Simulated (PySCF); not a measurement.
**Atomic charges by several schemes**

Compound: C7H16N2.
Cartesian coordinates in Å at the GFN2-xTB level; atoms count from 1:
```
atom  x, y, z in Å
C1     3.734   -0.005   -0.280
C2     2.387    0.130    0.417
N3     1.322   -0.166   -0.522
N4     0.045   -0.190    0.080
C5    -0.585    1.116    0.182
C6    -1.878    1.004    0.983
C7    -2.825    0.015    0.312
C8    -2.110   -1.322    0.145
C9    -0.812   -1.123   -0.630
H10    3.832    0.741   -1.066
H11    3.823   -0.990   -0.728
H12    4.541    0.136    0.433
H13    2.305    1.137    0.862
H14    2.301   -0.601    1.224
H15    1.355    0.482   -1.317
H16    0.106    1.795    0.690
H17   -0.802    1.531   -0.822
H18   -1.636    0.649    1.986
H19   -2.343    1.988    1.067
H20   -3.729   -0.108    0.911
H21   -3.119    0.398   -0.669
H22   -2.746   -2.035   -0.381
H23   -1.872   -1.729    1.129
H24   -0.265   -2.064   -0.716
H25   -1.039   -0.762   -1.650
```

Density: PBE0/pcSseg-1 (PySCF); schemes: Mulliken, IAO, Hirshfeld and ESP-fitted. Isolated species at its GFN2-xTB geometry (one conformer only).

Question: Atoms with like bonding are taken together and averaged. Do the Mulliken, IAO, Hirshfeld and ESP-fitted schemes agree on where the charge is lowest?

Answer: The schemes don't all agree: Mulliken N4 (-0.473); IAO C1 (-0.423); Hirshfeld C1 (-0.121); ESP-fitted N3 (-0.651).

Question: Which atoms carry the highest charge in the Mulliken, IAO, Hirshfeld and ESP-fitted schemes?

Answer: The schemes don't all agree: Mulliken H15 (+0.159); IAO H15 (+0.209); Hirshfeld H15 (+0.093); ESP-fitted C2 (+0.421).

Question: Tabulate the Mulliken, IAO, Hirshfeld and ESP-fitted charges.

Answer: In e; atoms taken as equivalent share a row and are averaged (×n: the atom named and its like, n in all):

```
           atom                   environment  Mulliken     IAO  Hirshfeld  ESP-fitted
             C1                 methyl carbon    -0.283  -0.423     -0.121      -0.375
             C2  sp3 carbon bound to nitrogen    -0.043  -0.136     -0.032      +0.421
             N3            hydrazine nitrogen    -0.338  -0.328     -0.114      -0.651
             N4            hydrazine nitrogen    -0.473  -0.177     -0.051      -0.118
          C5/C9  sp3 carbon bound to nitrogen    -0.002  -0.153     -0.036      -0.165
          C6/C8               ring CH2 carbon    -0.203  -0.260     -0.073      -0.086
             C7               ring CH2 carbon    -0.248  -0.256     -0.071      -0.038
    H10/H11/H12               methyl hydrogen    +0.111  +0.142     +0.040      +0.090
        H13/H14            methylene hydrogen    +0.104  +0.122     +0.029      -0.027
            H15                  N–H hydrogen    +0.159  +0.209     +0.093      +0.322
H16/H17/H24/H25            methylene hydrogen    +0.100  +0.117     +0.028      +0.109
H18/H19/H22/H23            methylene hydrogen    +0.117  +0.135     +0.038      +0.055
        H20/H21            methylene hydrogen    +0.115  +0.129     +0.035      +0.035
```

Mean size of the charges over all atoms: IAO 0.172 e, Mulliken 0.146 e, ESP-fitted 0.139 e, Hirshfeld 0.048 e. Each set sums to the total charge, 0, to within 0.001 e. The Mulliken scheme counts on each atom the diagonal of the density matrix times the overlap matrix over that atom's basis functions.

Some averages cover members that differ in this geometry: C5/C9, ESP-fitted -0.256 to -0.073; H16/H17/H24/H25, ESP-fitted +0.068 to +0.148; H16/H17/H24/H25, IAO +0.090 to +0.151; H13/H14, ESP-fitted -0.058 to +0.003 e.

Question: Sum the charges by element.

Answer: 
| element | atoms | Mulliken | IAO | Hirshfeld | ESP-fitted |
| --- | --- | --- | --- | --- | --- |
| C | 7 | -0.986 | -1.642 | -0.441 | -0.495 |
| N | 2 | -0.811 | -0.505 | -0.164 | -0.769 |
| H | 16 | +1.797 | +2.147 | +0.606 | +1.264 |

Question: How many electrons does the Hirshfeld scheme count on C6?

Answer: Its own charge is -0.072 e, so Z − q = 6.072.

The run behind these numbers computed NMR shieldings as well. Cost: about 2.3 min of CPU time on one thread; the machine was shared, so the figure is rough.
